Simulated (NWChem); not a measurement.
System: Al₂F₆; SMILES of its parts [F][Al]([F])[F].[F][Al]([F])[F]

Excerpt of the output:

```
             Northwest Computational Chemistry Package (NWChem) 7.3.0
             --------------------------------------------------------

 D2H symmetry detected

                             Geometry "geometry" -> ""
                             -------------------------

 Output coordinates in angstroms (scale by  1.889725989 to convert to a.u.)

  No.       Tag          Charge          X              Y              Z
 ---- ---------------- ---------- -------------- -------------- --------------
    1 Al                  13.0000     0.00000000     1.38847500     0.00000000
    2 Al                  13.0000     0.00000000    -1.38847500     0.00000000
    3 F                    9.0000     0.00000000     0.00000000     1.16987300
    4 F                    9.0000     1.45557700     2.15110900     0.00000000
    5 F                    9.0000    -1.45557700     2.15110900     0.00000000
    6 F                    9.0000     0.00000000     0.00000000    -1.16987300
    7 F                    9.0000     1.45557700    -2.15110900     0.00000000
    8 F                    9.0000    -1.45557700    -2.15110900     0.00000000

 Effective nuclear repulsion energy (a.u.)     588.5994368154

      Symmetry information
      --------------------

 Group name             D2h
 Group number             26
 Group order               8
 No. of unique centers     3

                                 NWChem DFT Module
                                 -----------------

 Summary of "ao basis" -> "ao basis" (spherical)
 ------------------------------------------------------------------------------
       Tag                 Description            Shells   Functions and Types
 ---------------- ------------------------------  ------  ---------------------
 Al                         def2-svp                 8       18   4s3p1d
 F                          def2-svp                 6       14   3s2p1d

      Symmetry analysis of basis
      --------------------------

        ag         26
        au          6
        b1g        15
        b1u        15
        b2g         8
        b2u        22
        b3g        11
        b3u        17

            General Information
            -------------------
          SCF calculation type: DFT
          Wavefunction type:  closed shell.
          No. of atoms     :     8
          No. of electrons :    80
           Alpha electrons :    40
            Beta electrons :    40
          Charge           :     0
          Spin multiplicity:     1
          Use of symmetry is: on ; symmetry adaption is: on
          Maximum number of iterations: 200
          AO basis - number of functions:   120
                     number of shells:    52
          Convergence on energy requested:  1.00D-06
          Convergence on density requested:  1.00D-05
          Convergence on gradient requested:  5.00D-04

              XC Information
              --------------
                         B3LYP Method XC Potential
                     Hartree-Fock (Exact) Exchange  0.200
                        Slater Exchange Functional  0.800 local
                    Becke 1988 Exchange Functional  0.720 non-local
              Lee-Yang-Parr Correlation Functional  0.810
                  VWN I RPA Correlation Functional  0.190 local

             Grid Information
             ----------------
          Grid used for XC integration:  medium
          Radial quadrature: Mura-Knowles
          Angular quadrature: Lebedev.
          Tag              B.-S. Rad. Rad. Pts. Rad. Cut. Ang. Pts.
          ---              ---------- --------- --------- ---------
          Al                  1.25       88          11.0       590
          F                   0.50       49          11.0       434
          Grid pruning is: on
          Number of quadrature shells:   186
          Spatial weights used:  Erf1

      Superposition of Atomic Density Guess
      -------------------------------------

 Sum of atomic energies:       -1079.33790263

      Non-variational initial energy
      ------------------------------

 Total energy =   -1080.115603
 1-e energy   =   -2680.654903
 2-e energy   =    1011.939863
 HOMO         =      -0.668129
 LUMO         =      -0.078259

      Symmetry analysis of molecular orbitals - initial
      -------------------------------------------------

  Numbering of irreducible representations:

     1 ag          2 au          3 b1g         4 b1u         5 b2g
     6 b2u         7 b3g         8 b3u

  Orbital symmetries:

     1 b2u         2 ag          3 ag          4 b1u         5 ag
     6 b2u         7 b1g         8 b3u         9 ag         10 b2u
    11 b3u        12 b1g        13 ag         14 b2u        15 b1u
    16 b3g        17 ag         18 b2u        19 b1u        20 ag
    21 b3u        22 b1g        23 b2u        24 ag         25 b3g
    26 ag         27 b3u        28 b2u        29 b1g        30 b2g
    31 b3u        32 ag         33 b1u        34 b2u        35 b3g
    36 au         37 b1u        38 b1g        39 b2g        40 b3u
    41 ag         42 b2u        43 b1u        44 b3u        45 b3g
    46 ag         47 b1g        48 b2u        49 ag         50 b2u

   convergence    iter        energy       DeltaE   RMS-Dens  Diis-err
 ---------------- ----- ----------------- --------- --------- ---------
 d= 0,ls=0.0,diis     1  -1083.6561187693 -1.67D+03  1.81D-02  1.80D+00
 d= 0,ls=0.0,diis     2  -1083.4957747838  1.60D-01  9.26D-03  4.30D+00
 d= 0,ls=0.0,diis     3  -1083.8458988802 -3.50D-01  9.38D-04  2.69D-02
 d= 0,ls=0.0,diis     4  -1083.8469714649 -1.07D-03  4.13D-04  1.27D-02
 d= 0,ls=0.0,diis     5  -1083.8479137179 -9.42D-04  8.69D-05  5.11D-04
  Resetting Diis
 d= 0,ls=0.0,diis     6  -1083.8479529051 -3.92D-05  4.09D-06  3.82D-07
 d= 0,ls=0.0,diis     7  -1083.8479529404 -3.54D-08  6.70D-07  5.93D-09

         Total DFT energy =    -1083.847952940435
      One electron energy =    -2683.932246456636
           Coulomb energy =     1112.044706110145
    Exchange-Corr. energy =     -100.559849409374
 Nuclear repulsion energy =      588.599436815430

 Numeric. integr. density =       79.999996058818

                  Occupations of the irreducible representations
                  ----------------------------------------------

                     irrep           alpha         beta
                     --------     --------     --------
                     ag               10.0         10.0
                     au                1.0          1.0
                     b1g               5.0          5.0
                     b1u               5.0          5.0
                     b2g               2.0          2.0
                     b2u               8.0          8.0
                     b3g               3.0          3.0
                     b3u               6.0          6.0

                       DFT Final Molecular Orbital Analysis
                       ------------------------------------

 Vector   38  Occ=2.000000D+00  E=-4.221087D-01  Symmetry=b2g
              MO Center= -8.9D-15,  4.0D-13, -8.8D-16, r^2= 6.9D+00
   Bfn.  Coefficient  Atom+Function         Bfn.  Coefficient  Atom+Function
  ----- ------------  ---------------      ----- ------------  ---------------
    56      0.325206  4 F  pz                70     -0.325206  5 F  pz
    98      0.325206  7 F  pz               112     -0.325206  8 F  pz
    59     -0.228167  4 F  pz                73      0.228167  5 F  pz
   101     -0.228167  7 F  pz               115      0.228167  8 F  pz
    40     -0.086476  3 F  px                82      0.086476  6 F  px

 Vector   39  Occ=2.000000D+00  E=-4.189555D-01  Symmetry=b1g
              MO Center=  5.8D-14, -8.6D-13, -7.3D-16, r^2= 7.0D+00
   Bfn.  Coefficient  Atom+Function         Bfn.  Coefficient  Atom+Function
  ----- ------------  ---------------      ----- ------------  ---------------
    55      0.267607  4 F  py                69     -0.267607  5 F  py
    97      0.267607  7 F  py               111     -0.267607  8 F  py
    54     -0.194518  4 F  px                58     -0.194441  4 F  py
    68     -0.194518  5 F  px                72      0.194441  5 F  py
    96      0.194518  7 F  px               100     -0.194441  7 F  py

 Vector   40  Occ=2.000000D+00  E=-4.170979D-01  Symmetry=b3u
              MO Center=  3.5D-14,  8.6D-13,  1.8D-16, r^2= 6.9D+00
   Bfn.  Coefficient  Atom+Function         Bfn.  Coefficient  Atom+Function
  ----- ------------  ---------------      ----- ------------  ---------------
    55      0.277188  4 F  py                69     -0.277188  5 F  py
    97     -0.277188  7 F  py               111      0.277188  8 F  py
    58     -0.199726  4 F  py                72      0.199726  5 F  py
   100      0.199726  7 F  py               114     -0.199726  8 F  py
    54     -0.171650  4 F  px                68     -0.171650  5 F  px

 Vector   41  Occ=0.000000D+00  E=-5.479066D-02  Symmetry=ag
              MO Center= -2.6D-15, -3.4D-14,  3.7D-15, r^2= 6.4D+00
   Bfn.  Coefficient  Atom+Function         Bfn.  Coefficient  Atom+Function
  ----- ------------  ---------------      ----- ------------  ---------------
     4      0.679454  1 Al s                 22      0.679454  2 Al s
    39     -0.274053  3 F  s                 81     -0.274053  6 F  s
     2      0.188102  1 Al s                 20      0.188102  2 Al s
    53     -0.177062  4 F  s                 67     -0.177062  5 F  s
    95     -0.177062  7 F  s                109     -0.177062  8 F  s

 Vector   42  Occ=0.000000D+00  E=-2.193706D-03  Symmetry=b2u
              MO Center=  3.4D-16,  3.7D-14,  4.3D-17, r^2= 8.5D+00
   Bfn.  Coefficient  Atom+Function         Bfn.  Coefficient  Atom+Function
  ----- ------------  ---------------      ----- ------------  ---------------
     4      1.018178  1 Al s                 22     -1.018178  2 Al s
    53     -0.221159  4 F  s                 67     -0.221159  5 F  s
    95      0.221159  7 F  s                109      0.221159  8 F  s
     2      0.156124  1 Al s                 20     -0.156124  2 Al s
    41      0.150852  3 F  py                83      0.150852  6 F  py

 Vector   43  Occ=0.000000D+00  E= 1.693392D-02  Symmetry=b1u
              MO Center=  6.2D-16, -1.1D-14, -1.4D-16, r^2= 6.6D+00
   Bfn.  Coefficient  Atom+Function         Bfn.  Coefficient  Atom+Function
  ----- ------------  ---------------      ----- ------------  ---------------
    13      0.598332  1 Al pz                31      0.598332  2 Al pz
    39     -0.299792  3 F  s                 81      0.299792  6 F  s
    10      0.219745  1 Al pz                28      0.219745  2 Al pz
    56      0.138290  4 F  pz                70      0.138290  5 F  pz
    98      0.138290  7 F  pz               112      0.138290  8 F  pz

     Multipole analysis of the density
     ---------------------------------

     L   x y z        total         alpha         beta         nuclear
     -   - - -        -----         -----         ----         -------
     0   0 0 0     -0.000000    -40.000000    -40.000000     80.000000

     1   1 0 0     -0.000000     -0.000000     -0.000000      0.000000
     1   0 1 0      0.000000      0.000000      0.000000      0.000000
     1   0 0 1     -0.000000     -0.000000     -0.000000      0.000000

     2   2 0 0    -45.742618   -159.059843   -159.059843    272.377069
     2   1 1 0      0.000000      0.000000      0.000000      0.000000
     2   1 0 1      0.000000      0.000000      0.000000      0.000000
     2   0 2 0    -43.801894   -408.836748   -408.836748    773.871602
     2   0 1 1      0.000000      0.000000      0.000000      0.000000
     2   0 0 2    -35.538513    -61.755575    -61.755575     87.972637

            General Information
            -------------------
          SCF calculation type: DFT
          Wavefunction type:  closed shell.
          No. of atoms     :     8
          No. of electrons :    80
           Alpha electrons :    40
            Beta electrons :    40
          Charge           :     0
          Spin multiplicity:     1
          Use of symmetry is: on ; symmetry adaption is: on
          Maximum number of iterations: 200
          AO basis - number of functions:   120
                     number of shells:    52
          Convergence on energy requested:  1.00D-06
          Convergence on density requested:  1.00D-05
          Convergence on gradient requested:  5.00D-04

              XC Information
              --------------
                         B3LYP Method XC Potential
                     Hartree-Fock (Exact) Exchange  0.200
                        Slater Exchange Functional  0.800 local
                    Becke 1988 Exchange Functional  0.720 non-local
              Lee-Yang-Parr Correlation Functional  0.810
                  VWN I RPA Correlation Functional  0.190 local

             Grid Information
             ----------------
          Grid used for XC integration:  medium
          Radial quadrature: Mura-Knowles
          Angular quadrature: Lebedev.
          Tag              B.-S. Rad. Rad. Pts. Rad. Cut. Ang. Pts.
          ---              ---------- --------- --------- ---------
          Al                  1.25       88          11.0       590
          F                   0.50       49          11.0       434
          Grid pruning is: on
          Number of quadrature shells:   186
          Spatial weights used:  Erf1

          Convergence Information
          -----------------------
          Convergence aids based upon iterative change in
          total energy or number of iterations.
          Levelshifting, if invoked, occurs when the
          HOMO/LUMO gap drops below (HL_TOL):  1.00D-02
          DIIS, if invoked, will attempt to extrapolate
          using up to (NFOCK): 10 stored Fock matrices.

                    Damping( 0%)  Levelshifting(0.0)       DIIS
                  --------------- ------------------- ---------------
          dE  on:    start             N/A                start
          dE off:    2 iters           N/A              200 iters

                            NWChem DFT Gradient Module
                            --------------------------

  charge          =   0.00
  wavefunction    = closed shell

  Using symmetry

                         DFT ENERGY GRADIENTS

    atom               coordinates                        gradient
                 x          y          z           x          y          z
   1 Al      0.000000   2.623837   0.000000    0.000000   0.000591   0.000000
   2 Al      0.000000  -2.623837   0.000000    0.000000  -0.000591  -0.000000
   3 F       0.000000   0.000000   2.210739    0.000000   0.000000  -0.001696
   4 F       2.750642   4.065007   0.000000   -0.001615  -0.001329   0.000000
   5 F      -2.750642   4.065007   0.000000    0.001615  -0.001329   0.000000
   6 F       0.000000   0.000000  -2.210739   -0.000000   0.000000   0.001696
   7 F       2.750642  -4.065007   0.000000   -0.001615   0.001329   0.000000
   8 F      -2.750642  -4.065007   0.000000    0.001615   0.001329   0.000000
```

Level: B3LYP/def2-SVP. The geometry was optimised at PBE0/def2-SVP. B3LYP is NWChem's, with the RPA form of VWN correlation.

Question: Which NWChem input produces such a log?

Answer: Several could match; the one computed here: the input that was run:
```
start job
memory heap 200 mb stack 900 mb global 1100 mb
geometry units angstroms noautoz
  Al     0.000000     1.388475     0.000000
  Al     0.000000    -1.388475     0.000000
  F      0.000000     0.000000     1.169873
  F      1.455577     2.151109     0.000000
  F     -1.455577     2.151109     0.000000
  F      0.000000     0.000000    -1.169873
  F      1.455577    -2.151109     0.000000
  F     -1.455577    -2.151109     0.000000
end
basis spherical
  * library def2-svp
end
dft
  xc b3lyp
  iterations 200
  convergence nolevelshifting
end
task dft gradient
```
